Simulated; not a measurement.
Gas-phase electronic energies from the program, PBE0-D4/def2-TZVP geometries. CBS: MP2 limit from def2 TZ/QZ plus the TZ coupled-cluster correction, frozen cores. This one scheme is used for every species. def2 core potentials past Kr. For I outer-core shells are correlated without core-valence functions, which leaves a few kJ/mol of doubt a bond. Each species was taken in one conformer, which may not be the lowest.

Reaction (ligand exchange at a B–C bond): `CB[CH2][AlH2]` + HI → `CBI` + `[CH3][AlH2]`

`CB[CH2][AlH2]`:

```xyz
12

C    -1.483   -0.985   -0.182
B     0.081   -0.909   -0.144
C     0.856    0.033    0.769
Al    1.045    1.706   -0.260
H    -1.997   -0.282    0.477
H    -1.867   -0.859   -1.201
H    -1.788   -2.000    0.105
H     0.697   -1.589   -0.926
H     0.314    0.363    1.663
H     1.889   -0.252    0.987
H    -0.155    2.743   -0.290
H     2.409    2.031   -0.999
```

HI:

Z-matrix (Å, degrees):
```
I
H 1 1.610
```

`CBI`:

Z-matrix (Å, degrees):
```
C
B 1 1.545
H 1 1.098 2 108.6
H 1 1.089 2 115.8 3 -122.9
H 1 1.097 2 109.0 3 113.6
I 2 2.124 1 122.2 3 121.7
H 2 1.192 1 123.2 3 -58.1
```

`[CH3][AlH2]`:

Cartesian coordinates in Å:
```
C 0.437 0.489 0.609
Al -0.531 -0.550 -0.728
H -0.228 0.955 1.341
H 1.110 -0.171 1.170
H 1.062 1.267 0.163
H -1.928 -1.223 -0.376
H 0.079 -0.768 -2.180
```

| level | ΔE (kJ/mol) |
| --- | --- |
| SCS-MP2/def2-TZVPP | -44.3 |
| MP2/CBS(def2) | -48.9 |

**Question.** What does CCSD(T)/CBS give? (Best estimate.)

**Answer.** The program gave: -42.8 kJ/mol. The listed levels differ from it by -1.5, -6.1 kJ/mol.

Largest T1 diagnostic among the species: 0.011.

Leaving LDA and LC-ωPBE aside and taking each functional with its dispersion term where it has one, the values, not all of them listed here, spread over 7.7 kJ/mol, from B2PLYP to CAM-B3LYP-D4. LDA lies +9.1 kJ/mol from PBE without D4. At CCSD(T), def2-SVP lies +6.5 kJ/mol from the extrapolated value and def2-TZVPP +3.1 kJ/mol.

CCSD(T)/CBS has its own doubt, a few kJ/mol and more with outer-core shells, so smaller differences from it don't rank the levels.

Wall-clock times of runs on species here (2 to 12 atoms): CCSD(T)/def2-SVP single point (4 runs), 0.35 to 3.9 s each; PBE0-D4/def2-TZVPP single point (4 runs), 0.35 to 3.4 s each; B3LYP-D4/def2-TZVPP single point (4 runs), 0.4 to 5.5 s each; LC-wPBE/def2-TZVPP single point, 3.1 s; CCSD(T)/def2-TZVPP single point (4 runs), 0.8 s to 5.4 min each; PBE0-D4/def2-TZVP vibrational analysis (4 runs), 3.6 s to 2.7 min each. They ran on 2 threads of AMD EPYC 7B13 (where recorded). Some hosts were shared with other jobs. The program was a development build.
